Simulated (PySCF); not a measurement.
C2H7O, charge +1, singlet, at a GFN2-xTB geometry; B3LYP/def2-SVP (PySCF).

A correct input:

The PySCF input:
```python
from pyscf import gto, scf, dft

mol = gto.Mole()
mol.atom = '''
    C    -0.002231    1.216252   -0.237157
    O     0.062536   -0.002934    0.545532
    C     0.018553   -1.212997   -0.252606
    H     0.037133    2.060339    0.449885
    H     0.874227    1.243769   -0.883843
    H    -0.908753    1.263320   -0.841643
    H     0.072429   -2.064957    0.423650
    H    -0.887096   -1.267878   -0.857741
    H     0.895283   -1.217288   -0.899494
    H    -0.681439   -0.013357    1.183507
'''
mol.basis = 'def2-svp'
mol.charge = 1
mol.spin = 0
mol.verbose = 5
mol.build()

mf = dft.RKS(mol)
mf.xc = 'b3lyp'
mf.kernel()
```

It converges to -155.22022 Eh.

Edit:
```diff
 mol.spin = 0
+mol.max_memory = 4
 mol.build()
```

### Question
What does the program do after this edit?

### Answer
max_memory was typed in GB, but PySCF reads MB. The program accepts it and gives the same energy as the correct input, -155.22022 Eh, so here the slip does no harm.

Edit:
```diff
 mf = dft.RKS(mol)
-mf.xc = 'b3lyp'
+mf0 = mf
+mf = mf0.density_fit(auxbasis='def2-universal-jkfit')
+mf0.xc = 'b3lyp'
 mf.kernel()
```

### Question
Predict the outcome of the edited job.

### Answer
xc was set on the first object after density_fit() had made a second one. The run ends without an error, but with the wrong result: -153.89931 Eh against -155.22022 Eh for the correct input (828.9 kcal/mol). Signs: functional in use LDA,VWN in place of b3lyp.

Edit:
```diff
 mf.xc = 'b3lyp'
+mf.disp = 'd3-bj'
 mf.kernel()
```

### Question
Predict the outcome of the edited job.

### Answer
The dispersion key is misspelt. The program stops before any SCF cycle: `ValueError: Unknown dispersion version d3-bj.`.

Edit:
```diff
 mol.basis = 'def2-svp'
-mol.charge = 1
+mol.charge = 2
 mol.spin = 0
```

### Question
What happens when this is run?

### Answer
The charge was typed as 2. The program stops before any SCF cycle: `RuntimeError: Electron number 25 and spin 0 are not consistent`.
